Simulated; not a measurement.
A series at Si: from `C=CC[Si](F)(F)F`, ligands are replaced one by one, each step taking up H₂ and setting free H–F; n counts the steps. PBE0-D4/def2-TZVP geometries. Each molecule was computed in one conformer, which needn't be the lowest.

CBS adds triple-zeta CCSD(T) − MP2 to the MP2 limit, frozen cores; atoms without spin–orbit coupling. 

```json
{"n": "0", "molecule": "`C=CC[Si](F)(F)F`", "atomization energy, CCSD(T)/CBS (kJ/mol)": "5269.6"}
{"n": "1", "molecule": "`C=CC[SiH](F)F`", "atomization energy, CCSD(T)/CBS (kJ/mol)": "4997.0"}
{"n": "2", "molecule": "`C=CC[SiH2]F`", "atomization energy, CCSD(T)/CBS (kJ/mol)": "?"}
{"n": "3", "molecule": "`C=CC[SiH3]`", "atomization energy, CCSD(T)/CBS (kJ/mol)": "4474.3"}
```

By hand: fit a straight line y = ȳ + b (n − n̄) to the 3 given rows and predict n = 2.

n̄ = 1.333, ȳ = 4913.63; Σ(n − n̄)(y − ȳ) = -1234.63, Σ(n − n̄)² = 4.667, so b = -264.54 kJ/mol a step. Prediction: 4913.63 + (-264.54) × (0.667) = 4737.2 kJ/mol.

By hand: compare with the computed value, 4725.6 kJ/mol, and give the steps along the whole series.

The line misses by -11.6 kJ/mol (computed minus predicted). Steps: -272.6, -271.4, -251.3 kJ/mol.

The steps differ by up to 21.3 kJ/mol, small against a whole step but well beyond the method's doubt, so the ligands' effects don't simply add. The miss is 1.5 % of the series' range. The energies themselves are unsure by some kJ/mol a bond, though much of that is common to the series.

Wall-clock times of runs on species here (12 atoms): PBE0-D4/def2-TZVP relaxation (4 runs), 7.5 to 62 s each on 2 to 4 threads, plus one NVIDIA H100 GPU for one of the runs; PBE0-D4/def2-TZVP vibrational analysis (4 runs), 81 s to 5.9 min each on 2 to 4 threads, plus one NVIDIA H100 GPU for one of the runs. They ran on various AMD EPYC and Arm Neoverse processors. The hosts and some GPUs were shared, so the times are rough. The program was a development build.
